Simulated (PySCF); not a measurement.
Intended: BF$_{2}$, charge +1, singlet, geometry from GFN2-xTB (a state made from the parent by changing its charge), CASSCF(6,5)/def2-SVP in PySCF.

PySCF was given this input:
```python
from pyscf import gto, scf, mcscf
import numpy

mol = gto.M(
    atom='''
F    -0.000000   -0.000000   -1.218958
B     0.000000    0.000000    0.000000
F     0.000000    0.000000    1.218958
''',
    basis='def2-svp',
    charge=1,
    spin=0,
    verbose=4,
)

mf = scf.RHF(mol)
mf.kernel()
mc = mcscf.CASSCF(mf, 5, 7)
mc.fix_spin_(ss=0.0)
mc.kernel()
occ = numpy.linalg.eigvalsh(mc.fcisolver.make_rdm1(mc.ci, mc.ncas, mc.nelecas))[::-1]
ss = mc.fcisolver.spin_square(mc.ci, mc.ncas, mc.nelecas)[0]
print('natural occupations', occ.round(4), ' <S^2>', round(ss, 4))
```

What the program printed (banner, timings and long lists left out):

```
ecp = {}

******** <class 'pyscf.scf.hf.RHF'> ********
method = RHF
initial guess = minao
damping factor = 0
level_shift factor = 0
DIIS = <class 'pyscf.scf.diis.CDIIS'>
diis_start_cycle = 1
diis_space = 8
diis_damp = 0
SCF conv_tol = 1e-09
SCF conv_tol_grad = None
SCF max_cycles = 50
direct_scf = True
direct_scf_tol = 1e-13
Set gradient conv threshold to 3.16228e-05
Initial guess from minao.
init E= -223.90443134913
  HOMO = -0.716429099638984  LUMO = -0.00630654289018207  gap/eV = 19.32342
cycle= 1 E= -223.036427337463  delta_E= 0.868  |g|= 0.627  |ddm|= 2.01
  HOMO = -1.04275222809698  LUMO = -0.210626050716157  gap/eV = 22.64331
cycle= 2 E= -223.116265329776  delta_E= -0.0798  |g|= 0.254  |ddm|= 0.89
  HOMO = -1.06942349799338  LUMO = -0.179582148490472  gap/eV = 24.21382
cycle= 3 E= -223.126185636662  delta_E= -0.00992  |g|= 0.0667  |ddm|= 0.225
  HOMO = -1.04730923124588  LUMO = -0.171224068974947  gap/eV = 23.83949
cycle= 4 E= -223.12691939611  delta_E= -0.000734  |g|= 0.00854  |ddm|= 0.0381
  HOMO = -1.04774168744598  LUMO = -0.171577178160142  gap/eV = 23.84165
cycle= 5 E= -223.126954719038  delta_E= -3.53e-05  |g|= 0.00225  |ddm|= 0.0131
  HOMO = -1.04760006574417  LUMO = -0.171811852936179  gap/eV = 23.83141
cycle= 6 E= -223.126957791576  delta_E= -3.07e-06  |g|= 0.00045  |ddm|= 0.00414
  HOMO = -1.0475819143994  LUMO = -0.17180071584172  gap/eV = 23.83122
cycle= 7 E= -223.126957881511  delta_E= -8.99e-08  |g|= 4.36e-05  |ddm|= 0.000689
  HOMO = -1.04758169162939  LUMO = -0.17179941428738  gap/eV = 23.83125
cycle= 8 E= -223.126957881953  delta_E= -4.41e-10  |g|= 3.91e-06  |ddm|= 6.26e-05
  HOMO = -1.04758155732893  LUMO = -0.171799038984438  gap/eV = 23.83126
Extra cycle  E= -223.126957881959  delta_E= -6.08e-12  |g|= 1.21e-06  |ddm|= 6.63e-06
converged SCF energy = -223.126957881959
Traceback (most recent call last):
  File "input.py", line 20, in <module>
  File "site-packages/pyscf/mcscf/mc1step.py", line 870, in kernel
  File "site-packages/pyscf/mcscf/casci.py", line 875, in check_sanity
  File "site-packages/pyscf/mcscf/casci.py", line 825, in ncore
AssertionError
```

What went wrong, and how is it mended?

The active electrons leave an odd number for the core. The run stops with an error: `AssertionError`. Mend: 6 active electrons.
```diff
 mf.kernel()
-mc = mcscf.CASSCF(mf, 5, 7)
+mc = mcscf.CASSCF(mf, 5, 6)
 mc.fix_spin_(ss=0.0)
```
The mended run converges to -223.18007 Eh.
